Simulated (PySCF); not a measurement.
Results of a calculation; reference values are marked as such.
**SiGeH4F**

The system: SiGeH4F, a small molecule (built as: Ge site whose three back bonds go to SiH3, F, H); neutral, doublet. The structure, one conformer, was relaxed in the gas phase by PBE0-D3(BJ)/def2-SVP. No frequency run checks that it is a minimum.

SMILES: [F][GeH][SiH3]

Coordinates in Å:
```
Ge1     0.480    0.065   -1.351
Si2    -0.029    0.183    0.992
F3      0.523   -1.634   -1.788
H4     -0.588    0.681   -2.299
H5     -1.341   -0.460    1.312
H6      1.061   -0.499    1.749
H7     -0.075    1.630    1.362
```

EPR values by unrestricted B3LYP, IGLO-III on F Si, def2-TZVP-core on Ge, pcH-1 on H (-core: s and p functions uncontracted, three tight s functions added).

Predict g and the largest hyperfine couplings. Where does the spin sit?

g = 1.9883, 2.0022, 2.0237. The spin sits on Ge1 (78 %, bonded to 1 F + 1 Si + 1 H) by Mulliken populations.
```json
{"atom": "F3", "isotope": "19F", "isotropic (MHz)": "109.6", "dipolar, principal values (MHz)": "-136.1, -128.8, 264.8"}
{"atom": "Ge1", "isotope": "73Ge", "isotropic (MHz)": "-217.1", "dipolar, principal values (MHz)": "-61.1, 30.1, 31.0"}
{"atom": "Si2", "isotope": "29Si", "isotropic (MHz)": "-96.9", "dipolar, principal values (MHz)": "-27.9, 12.4, 15.5"}
{"atom": "H4", "isotope": "1H", "isotropic (MHz)": "98.2", "dipolar, principal values (MHz)": "-7.4, 1.7, 5.7"}
{"atom": "H5", "isotope": "1H", "isotropic (MHz)": "70.9", "dipolar, principal values (MHz)": "-3.1, 0.4, 2.7"}
{"atom": "H6", "isotope": "1H", "isotropic (MHz)": "-7.9", "dipolar, principal values (MHz)": "-2.8, -1.1, 3.9"}
```

How do the isotropic couplings move with BHandHLYP?

F3 109.6 to 140.4 MHz, Ge1 -217.1 to -235.6 MHz, Si2 -96.9 to -97.2 MHz, H4 98.2 to 96.9 MHz.

Hyperfine couplings lack scalar relativity, which matters from Cu on.

Time and hardware: two timed runs behind this (inputs of 7 atoms) took 96 s of wall time each, on one thread of Arm Neoverse N1. The hosts were shared, so the times are rough.
